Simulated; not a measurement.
Start from `C=CB(C)Cl` and change one atom or group to get `CB(Cl)CF`.

PBE0-D4/def2-TZVP geometries, multiplicity 1. Each molecule was computed in one conformer, which needn't be the lowest.

```tsv
property	`C=CB(C)Cl`
HOMO–LUMO gap (ωB97M-V/def2-TZVPP) / eV	10.70
size of the dipole moment (B3LYP/def2-TZVPP) / D	1.52
HOMO energy (PBE/def2-TZVPP) / eV	-6.99
size of the dipole moment (ωB97M-V/def2-TZVPP) / D	1.49
HOMO energy (ωB97M-V/def2-TZVPP) / eV	-10.45
zero-point energy (PBE0-D4/def2-TZVP) / kJ/mol	221.8
```

Task: What does the change do to each property? (An estimate is asked.)

Result: the program gave:
```
                                          property  `CB(Cl)CF`  shift
           HOMO–LUMO gap (ωB97M-V/def2-TZVPP) / eV       11.83   1.13
  size of the dipole moment (B3LYP/def2-TZVPP) / D        0.42  -1.10
                 HOMO energy (PBE/def2-TZVPP) / eV       -7.02  -0.03
size of the dipole moment (ωB97M-V/def2-TZVPP) / D        0.41  -1.08
             HOMO energy (ωB97M-V/def2-TZVPP) / eV      -10.81  -0.36
    zero-point energy (PBE0-D4/def2-TZVP) / kJ/mol       187.4  -34.4
```

With PBE0 the HOMO falls by 0.27 eV and the LUMO rises by 0.77 eV, so the gap widens by about 1.04 eV. PBE moves the HOMO by -0.03 eV and ωB97M-V by -0.36 eV. The zero-point energy changes by -34.4 kJ/mol with -3 modes. Dipoles are sizes alone; their direction can turn.

B3LYP here is the variant with VWN-RPA as its local correlation; programs differ in this.

Positive LUMOs are unbound, so they and the gaps depend on the basis.

Wall times of runs on species here (10 to 11 atoms): PBE0-D4/def2-TZVPP single point (2 runs), 2.1 to 2.3 s each; B97M-V/def2-TZVPP single point (2 runs), 5.5 to 8 s each; wB97M-V/def2-TZVPP single point (2 runs), 7 to 9.5 s each; PBE0-D4/def2-TZVP relaxation (2 runs), 60 to 82 s each; PBE0-D4/def2-TZVP vibrational analysis (2 runs), 1.8 to 2 min each. They ran on 4 threads of Arm Neoverse V2 or Intel Xeon Platinum 8488C. The hosts were shared with other jobs. The program was a development build.
